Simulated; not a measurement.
Input:

```yaml
crystal:
  periodic: [false, false, false]
  atoms:
    - { symbol: O, position_ang: [-0.9685, 0.7933, -1.2169] }
    - { symbol: Si, position_ang: [-0.0066, 0.5223, 0.1189] }
    - { symbol: B, position_ang: [1.0364, -1.1494, -0.0436] }
    - { symbol: O, position_ang: [-0.1616, -1.0401, 0.629] }
    - { symbol: H, position_ang: [-1.9328, 0.8237, -0.8747] }
    - { symbol: H, position_ang: [-0.84502, -1.13481, 1.33898] }
    - { symbol: H, position_ang: [2.24, -1.4321, 0.0487] }
magnetization:
  spin_polarized: true
basis:
  gaussian: { orbitals: def2-SVP }
hamiltonian:
  xc: pbe
relax:
  f_tol: 0.02
  max_steps: 50
output:
  orbitals: {}
```

Command:

```bash
$ dft run input.yaml --threads 2 --pin off --max-ram 3072MiB --backend cpu --events-out ev --progress --plain --runs-dir out
```

Hardware: 2 threads of Intel(R) Xeon(R) 6975P-C (Granite Rapids), on a shared host.

Question: Roughly how long does this run take, and how much memory?

Answer: 21 s, with a peak of 0.19 GiB, for 23 ionic steps.
